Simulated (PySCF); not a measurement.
Relaxation of singlet AtBr₂⁻

All numbers come from B3LYP/[At def2-SVPD with ECP60, Br def2-SVPD], scalar-relativistic core potentials, density fitting, no spin–orbit coupling, PySCF. A (50,194) grid was used.

A hand-made linear start, of D∞h symmetry, held to at least that symmetry:

```xyz
3
charge -1 multiplicity 1, angstrom
At    0.0000    0.0000    0.0000
Br    0.0000    0.0000    2.6100
Br    0.0000    0.0000   -2.6100
```

At each step, columns x, y, z (Å) and Fx, Fy, Fz (eV/Å):

```
step 0  E − E(last) = 54.91 kJ/mol
At   0.000   0.000   0.000   0.000   0.000   0.000
Br   0.000   0.000   2.610   0.000   0.000   2.628
Br   0.000   0.000  -2.610   0.000   0.000  -2.628
step 1  E − E(last) = 7.88 kJ/mol
At   0.000   0.000   0.000   0.000   0.000   0.000
Br   0.000   0.000   2.758   0.000   0.000   0.825
Br   0.000   0.000  -2.758   0.000   0.000  -0.825
step 2  E − E(last) = 1.05 kJ/mol
At   0.000   0.000   0.000   0.000   0.000   0.000
Br   0.000   0.000   2.824   0.000   0.000   0.276
Br   0.000   0.000  -2.824   0.000   0.000  -0.276
step 3  E − E(last) = 0.04 kJ/mol
At   0.000   0.000   0.000   0.000   0.000   0.000
Br   0.000   0.000   2.856   0.000   0.000   0.051
Br   0.000   0.000  -2.856   0.000   0.000  -0.051
step 4  E − E(last) = 0.00 kJ/mol
At   0.000   0.000   0.000   0.000   0.000   0.000
Br   0.000   0.000   2.864   0.000   0.000   0.005
Br   0.000   0.000  -2.864   0.000   0.000  -0.005
step 5  E − E(last) = 0.00 kJ/mol
At   0.000   0.000   0.000   0.000   0.000   0.000
Br   0.000   0.000   2.864   0.000   0.000   0.000
Br   0.000   0.000  -2.864   0.000   0.000   0.000
```

It ends at D∞h with At–Br 2.865 Å (×2); Br–At–Br 180.0° (after a last refinement on a finer grid). A frequency run shows a minimum. Other isomers or separated fragments may lie lower.

Spin–orbit coupling, left out here, can matter for elements this heavy.

The relaxation took roughly 60 core-seconds on a shared host.
